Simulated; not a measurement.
A set of 12 reactions (isomerisation), with CCSD(T)/CBS values in kJ/mol:

```csv
reaction,ΔE
`C#CC[SiH2]F` → `FC1C=C1[SiH3]`,257.7
`C=CCC#CC` → `C1=C[C@H]2C[C@H]2C1`,-87.6
`O[SiH]([AlH2])S` → `[AlH2][O][SiH2]S`,-163.5
`C[SiH2][SiH2][SiH2]F` → `C[SiH2][SiH](F)[SiH3]`,11.1
`BB(C)OC` → `BCB(C)O`,-146.1
`CC1=C[Se]1` → `C=C=C[SeH]`,-22.1
`NN([SiH3])[SiH3]` → `N[SiH](N)[SiH3]`,-186.4
`CO[SiH](N)N` → `NC(N)(O)[SiH3]`,339.0
`CC1CCSC1` → `SC1CCCC1`,17.2
`C[SiH](Cl)[NH][AlH2]` → `[CH3][AlH][NH][SiH2]Cl`,5.9
`CO[SiH]([SiH3])Cl` → `[SiH3]CO[SiH2]Cl`,14.7
`C[N](C)[InH][OH]` → `C[O][In]([CH3])[NH2]`,-36.5
```

Isolated molecules relaxed with PBE0-D4/def2-TZVP; ΔE leaves out vibrations. CCSD(T)/CBS is the MP2 limit (def2-TZVPP, def2-QZVPP) plus CCSD(T) − MP2 in def2-TZVPP, frozen cores. Functionals use def2-TZVPP. B3LYP here is the variant with VWN-RPA as its local correlation; programs differ in this. def2 core potentials past Kr. For In, Se outer-core shells are correlated without core-valence functions, which leaves a few kJ/mol of doubt a bond. Scalar relativity is left out up to krypton. One conformer a species, not always the lowest. Close contacts that the SMILES don't draw, and that count in the energies: S···Al 2.49 Å in `O[SiH]([AlH2])S`.

**Question.** Give the mean, mean absolute and largest difference (level minus CCSD(T)/CBS, kJ/mol) for: PBE-D4, B2PLYP, PBE, r2SCAN, B3LYP, MP2/def2-TZVPP, SCS-MP2/def2-TZVPP, CCSD/def2-TZVPP, HF/def2-QZVPP, MP2/def2-QZVPP, SCS-MP2/def2-QZVPP, HF/CBS(def2), MP2/CBS(def2), CCSD/CBS(def2). (An estimate is asked.)

**Answer.** Computed: 
```
             level  mean  mean absolute  largest
            PBE-D4  -3.2           13.5    -40.9
            B2PLYP   0.7            4.4     17.3
               PBE  -3.4           12.9    -40.9
            r2SCAN  -3.2            6.8    -23.7
             B3LYP   0.1            7.5     28.1
    MP2/def2-TZVPP  -0.2            5.4     13.0
SCS-MP2/def2-TZVPP   1.1            4.7    -14.6
   CCSD/def2-TZVPP  -0.8            3.0     -9.3
     HF/def2-QZVPP   1.8           15.9    -46.2
    MP2/def2-QZVPP   0.3            6.2     16.6
SCS-MP2/def2-QZVPP   1.5            5.1    -15.6
      HF/CBS(def2)   1.8           15.9    -46.6
     MP2/CBS(def2)   0.5            6.8     18.7
    CCSD/CBS(def2)  -0.1            2.4     -7.5
```

The largest T1 diagnostic in the set is 0.016, for `C[N](C)[InH][OH]` (customary mark 0.02).

CCSD(T)/CBS is a level of theory with its own doubt, and the functionals carry their triple-zeta basis error, so these figures describe this set and don't rank the functionals.

Wall-clock times of runs on species here (8 to 16 atoms): PBE-D4/def2-TZVPP single point (24 runs), 1.7 to 14 s each on 2 to 4 threads, plus one NVIDIA H100 GPU for 7 of the runs; MP2/def2-QZVPP single point (24 runs), 3.2 to 73 s each on 2 to 4 threads, plus one NVIDIA H100 GPU for 7 of the runs; PBE0-D4/def2-TZVP relaxation (24 runs), 8.5 s to 5.7 min each on 2 to 4 threads, plus one NVIDIA H100 GPU for 7 of the runs; PBE0-D4/def2-TZVP vibrational analysis (14 runs), 60 s to 8 min each on 2 to 4 threads, plus one NVIDIA H100 GPU for 4 of the runs. They ran on various AMD EPYC, Arm Neoverse and Intel Xeon processors (where recorded). Some hosts and some GPUs were shared, and the program was a development build.
